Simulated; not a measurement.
Input:

Input:
```yaml
crystal:
  periodic: [false, false, false]
  atoms:
    - {symbol: In, position_ang: [-0.00000000, -0.00000000, -0.31203525]}
    - {symbol: F, position_ang: [0.00000000, 0.00000000, 1.69885860]}
basis:
  gaussian:
    orbitals: def2-TZVP
hamiltonian:
  xc: {name: r2SCAN}
relax: {f_tol: 0.003, max_steps: 100}
```

Problem. Predict the final energy.

Solution. -290.11438 Eh (r2SCAN/def2-TZVP). The basis has 81 functions.
